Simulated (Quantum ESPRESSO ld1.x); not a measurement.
Ac III, configuration [Hg] 6p5.5 7s1 7p0.5 (fractional occupations, a model configuration).

All-electron calculation, scalar-relativistic Kohn-Sham, LDA (Slater exchange, VWN5 correlation), spin-polarised, spherical densities, point nucleus; open shells are filled with parallel spins first. Program: ld1.x of Quantum ESPRESSO 7.5.

Energy parts (eV):
total: -699054.4
kinetic: 812047.8
electron-nucleus: -1760048.7
Hartree: 260683.3
exchange-correlation: -11736.9

Orbitals (lengths in bohr, moments of r in powers of bohr):
orbital  occ.  eigenvalue (eV)      <r^2>
1s up       1          -107061  0.0002870
1s down     1          -107061  0.0002870
2s up       1         -19779.7   0.004308
2s down     1         -19779.7   0.004308
2p up       3         -16611.4   0.003793
2p down     3         -16611.4   0.003793
3s up       1         -4945.02    0.02762
3s down     1         -4945.00    0.02762
3p up       3         -4058.30    0.02928
3p down     3         -4058.28    0.02928
3d up       5         -3250.44    0.02432
3d down     5         -3250.42    0.02432
4s up       1         -1240.78     0.1288
4s down     1         -1240.75     0.1288
4p up       3         -950.841     0.1494
4p down     3         -950.805     0.1494
4d up       5         -646.249     0.1641
4d down     5         -646.211     0.1641
4f up       7         -318.311     0.1688
4f down     7         -318.272     0.1688
5s up       1         -280.061     0.5689
5s down     1         -279.980     0.5688
5p up       3         -192.268     0.7264
5p down     3         -192.175     0.7260
5d up       5         -97.2966      1.048
5d down     5         -97.1513      1.046
6s up       1         -57.5243      2.792
6s down     1         -57.1087      2.781
6p up       3         -36.3977      4.146
6p down   2.5         -35.8712      4.104
6d up       0         -16.3357      9.005
6d down     0         -15.5165      8.845
7s up       1         -16.4205      14.26
7s down     0         -15.4237      14.44
7p up     0.5         -11.5775      21.52
7p down     0         -10.7016      22.70

The highest occupied level is 7p up at -11.577 eV. The configuration is held as typed, so some empty levels lie below it. The density falls to 0.001 e/bohr^3 at r = 4.88 bohr. Summed over all electrons, <r^2> = 74.93 bohr^2, which gives a Langevin (diamagnetic) susceptibility term of -59.3 x 10^-6 cm^3/mol.

The run behind this took 1.4 s of wall time on one thread (processor not recorded).
